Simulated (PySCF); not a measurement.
Computed vibrations of Ra(NH2)2

Ra(NH2)2 (singlet). PySCF 2.14.0, RKS B3LYP, Ra CRENBL with ECP78, N def2-SVP, H def2-SVP; non-relativistic Hamiltonian with scalar-relativistic core potentials where named; density fitting; no spin-orbit coupling. Central differences of gradients.

```xyz
7

Ra    0.0000    0.0000    0.0000
N     0.0000    0.0000    2.6159
H     0.5622    0.5622    3.2689
H    -0.5622   -0.5622    3.2689
N     0.0000    0.0000   -2.6159
H     0.5622   -0.5622   -3.2689
H    -0.5622    0.5622   -3.2689
```

Run from Python with OMP_NUM_THREADS=2. Where DIIS fails, smearing, a level shift and second-order steps follow.
It took 22 s on 2 threads of Arm Neoverse V1 (shared host).

Q: What are the harmonic wavenumbers and infrared intensities?

A: Modes are labelled in D2d; negative numbers are unstable modes, those under 60 cm⁻¹ near the noise; a finer grid moves soft modes by up to 10 cm⁻¹.
```json
{"cm⁻¹": "-94", "km/mol": "–", "symmetry": "e"}
{"cm⁻¹": "-94", "km/mol": "–", "symmetry": "e"}
{"cm⁻¹": "216", "km/mol": "35.1", "symmetry": "e"}
{"cm⁻¹": "216", "km/mol": "35.1", "symmetry": "e"}
{"cm⁻¹": "260", "km/mol": "0.0", "symmetry": "b1"}
{"cm⁻¹": "350", "km/mol": "191.3", "symmetry": "b2"}
{"cm⁻¹": "390", "km/mol": "0.0", "symmetry": "a1"}
{"cm⁻¹": "541", "km/mol": "154.3", "symmetry": "e"}
{"cm⁻¹": "541", "km/mol": "154.3", "symmetry": "e"}
{"cm⁻¹": "1546", "km/mol": "6.2", "symmetry": "b2"}
{"cm⁻¹": "1548", "km/mol": "0.0", "symmetry": "a1"}
{"cm⁻¹": "3401", "km/mol": "68.2", "symmetry": "b2"}
{"cm⁻¹": "3403", "km/mol": "0.0", "symmetry": "a1"}
{"cm⁻¹": "3462", "km/mol": "13.3", "symmetry": "e"}
{"cm⁻¹": "3462", "km/mol": "13.3", "symmetry": "e"}
```

Q: Is this a minimum?

A: No: 2 unstable; the lowest moves the atoms so:
```
Ra  -0.05  0.01  0.00
N    0.35 -0.04  0.00
H    0.43 -0.16  0.04
H    0.43 -0.16 -0.04
N    0.36 -0.07  0.00
H    0.40  0.03 -0.05
H    0.40  0.03  0.05
```
